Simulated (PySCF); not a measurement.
The PySCF input:
```python
from pyscf import gto, scf, mp

mol = gto.M(
    atom='''
O     0.423788    1.313354   -0.109836
C     0.078837    0.159624   -0.013024
N     0.973498   -0.854778    0.086367
C    -1.363696   -0.299149    0.009924
H     0.689990   -1.814131    0.166908
H    -2.017251    0.563523   -0.073322
H    -1.551838   -0.975164   -0.821075
H    -1.572827   -0.821031    0.940975
H     1.956287   -0.639434    0.079237
''',
    basis='cc-pvdz',
    charge=0,
    spin=0,
    verbose=4,
    max_memory=1800,
)

mf = scf.RHF(mol)
mf.kernel()

pt = mp.MP2(mf, frozen=4)
pt.kernel()
print('E(MP2) = %.10f' % pt.e_tot)
```

Problem. What SCF-reference HOMO-LUMO gap does PySCF with MP2/cc-pVDZ give?

Solution. 15.62 eV

Problem. What total energy does MP2/cc-pVDZ give?

Solution. -5676.7924 eV

Problem. Predict the SCF-reference dipole moment from MP2/cc-pVDZ.

Solution. 4.10 D

Problem. What nuclear repulsion energy does MP2/cc-pVDZ give?

Solution. 122.3217 Eh
